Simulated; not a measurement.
Mn3+, configuration [Ne] 3s2 3p5.75 3d4 4p0.25 (fractional occupations, a model configuration).

All-electron calculation, Dirac Kohn-Sham, PBEsol, spin-unpolarised, spherical densities, point nucleus; open shells fill j = l - 1/2 first. Program: a radial shooting solver on a logarithmic mesh with Libxc functionals.

Energy parts (hartree):
part                       energy
total                 -1154.50657
kinetic                1169.29786
electron-nucleus      -2728.54062
Hartree                 454.44856
exchange-correlation    -49.71237

Orbitals (lengths in bohr, moments of r in powers of bohr; r(90%) holds 90 % of the orbital's charge):
[
 {"orbital": "1s1/2", "occ.": "2", "eigenvalue (hartree)": "-237.4620", "<1/r>": "24.91", "<r^4>": "0.00006417", "r(90%)": "0.109", "<r^2>": "0.004995", "small-component weight": "8.06e-03"},
 {"orbital": "2s1/2", "occ.": "2", "eigenvalue (hartree)": "-28.77398", "<1/r>": "5.319", "<r^4>": "0.01491", "r(90%)": "0.434", "<r^2>": "0.09231", "small-component weight": "1.46e-03"},
 {"orbital": "2p1/2", "occ.": "2", "eigenvalue (hartree)": "-24.86607", "<1/r>": "5.264", "<r^4>": "0.01122", "r(90%)": "0.403", "<r^2>": "0.07405", "small-component weight": "1.44e-03"},
 {"orbital": "2p3/2", "occ.": "4", "eigenvalue (hartree)": "-24.48327", "<1/r>": "5.177", "<r^4>": "0.01168", "r(90%)": "0.407", "<r^2>": "0.07571", "small-component weight": "1.43e-03"},
 {"orbital": "3s1/2", "occ.": "2", "eigenvalue (hartree)": "-4.55656", "<1/r>": "1.682", "<r^4>": "1.067", "r(90%)": "1.26", "<r^2>": "0.8166", "small-component weight": "3.23e-04"},
 {"orbital": "3p1/2", "occ.": "2", "eigenvalue (hartree)": "-3.43241", "<1/r>": "1.564", "<r^4>": "1.409", "r(90%)": "1.35", "<r^2>": "0.9078", "small-component weight": "2.87e-04"},
 {"orbital": "3p3/2", "occ.": "3.75", "eigenvalue (hartree)": "-3.38385", "<1/r>": "1.545", "<r^4>": "1.461", "r(90%)": "1.36", "<r^2>": "0.9247", "small-component weight": "2.83e-04"},
 {"orbital": "3d3/2", "occ.": "4", "eigenvalue (hartree)": "-1.59594", "<1/r>": "1.258", "<r^4>": "3.735", "r(90%)": "1.71", "<r^2>": "1.308", "small-component weight": "1.97e-04"},
 {"orbital": "3d5/2", "occ.": "0", "eigenvalue (hartree)": "-1.59058", "<1/r>": "1.254", "<r^4>": "3.778", "r(90%)": "1.71", "<r^2>": "1.316", "small-component weight": "1.96e-04"},
 {"orbital": "4p1/2", "occ.": "0.25", "eigenvalue (hartree)": "-0.88584", "<1/r>": "0.4995", "<r^4>": "94.05", "r(90%)": "3.87", "<r^2>": "7.905", "small-component weight": "4.87e-05"},
 {"orbital": "4p3/2", "occ.": "0", "eigenvalue (hartree)": "-0.87987", "<1/r>": "0.4958", "<r^4>": "96.40", "r(90%)": "3.89", "<r^2>": "8.008", "small-component weight": "4.83e-05"}
]

The highest occupied level is 4p1/2 at -24.105 eV. The configuration is held as typed, so some empty levels lie below it. The density falls to 0.001 e/bohr^3 at r = 3.09 bohr.

Run time: the calculation behind this took 0.14 s of wall time on one thread of Arm Neoverse N1. The host was shared with other jobs.
